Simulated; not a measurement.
Species: trihydroxy(methoxy)silane, CH₆O₄Si, charge 0, multiplicity 1. SMILES: CO[Si](O)(O)O

Atoms: C1, O2, Si3, O4, O5, O6, H7, H8, H9, H10, H11, H12. Bonds: C1-O2, C1-H7, C1-H8, C1-H9, O2-Si3, Si3-O4, Si3-O5, Si3-O6, O4-H10, O5-H11, O6-H12.

Optimised bond lengths (Å) and angles (degrees) at several levels: HF/def2-TZVP with the program; SVWN5/def2-TZVP with the program; PBE/def2-TZVP with the program; r2SCAN/def2-TZVP with the program; B3LYP-D3(BJ)/def2-TZVP with the program; PBE0/def2-TZVP with the program; wB97X-V/def2-TZVP with the program.

```tsv
coordinate	HF/def2-TZVP	SVWN5/def2-TZVP	PBE/def2-TZVP	r2SCAN/def2-TZVP	B3LYP-D3(BJ)/def2-TZVP	PBE0/def2-TZVP	wB97X-V/def2-TZVP
C1-O2	1.400	1.406	1.429	1.424	1.422	1.411	1.421
C1-H7	1.081	1.102	1.099	1.091	1.090	1.091	1.092
C1-H8	1.083	1.105	1.101	1.094	1.092	1.094	1.095
C1-H9	1.085	1.105	1.102	1.095	1.093	1.095	1.096
O2-Si3	1.605	1.623	1.642	1.627	1.627	1.624	1.627
Si3-O4	1.616	1.629	1.651	1.635	1.637	1.633	1.637
Si3-O5	1.615	1.627	1.649	1.633	1.635	1.631	1.635
Si3-O6	1.615	1.627	1.649	1.633	1.636	1.631	1.635
O2-C1-H7	108.3	108.6	107.8	107.8	107.9	108.1	107.9
O2-C1-H8	111.0	111.3	111.3	111.0	111.0	111.3	110.9
```
